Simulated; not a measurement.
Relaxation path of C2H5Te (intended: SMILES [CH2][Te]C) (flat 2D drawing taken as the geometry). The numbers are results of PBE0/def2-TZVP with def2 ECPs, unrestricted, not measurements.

SMILES: [CH2][Te]C
```xyz
8

C     -2.0486     0.0200     0.0000
Te    -0.2201     1.0568     0.0000
C      1.5920    -0.0084     0.0000
H     -2.9758     0.5651     0.0000
H     -2.0570    -1.0564     0.0000
H      2.5269    -0.5579     0.0000
H      2.1392     0.9226     0.0000
H      1.0433    -0.9419     0.0000
```
Charge 0, spin multiplicity 2.

Energy above the end point at the optimiser's evaluations (trial steps that it rejected included):

```tsv
evaluation	kcal/mol
1	83.56
6	5.86
12	1.06
17	0.70
22	0.66
28	0.56
33	0.49
39	0.47
44	0.47
49	0.46
55	0.45
60	0.43
65	0.38
71	0.35
76	0.31
82	0.26
87	0.19
92	0.53
98	0.03
103	0.00
```

Distances along the way (Å):

```
evaluation  H5–H7  Te2–C3
----------  -----  ------
1            4.64    2.10
21           4.07    4.70
41           3.50    4.60
62           3.29    4.57
82           2.97    4.47
103          2.63    4.37
```

Outcome: it ends as a complex of CH2Te + CH3 (closest contact H5···H7 2.6 Å); minimum of the loosely bound pieces (C1). The run left the plane of its flat start without a push: numerical noise or an electronic solution of lower symmetry broke it. Spin–orbit coupling is left out, which matters for heavy atoms. Which piece holds the spin is not read from the run. Distances between the pieces and their soft modes are only loosely converged. Another start of this set ends 39.6 kcal/mol lower at this level (the intended structure, SMILES [CH2][Te]C; Cs). <S²> = 0.75.
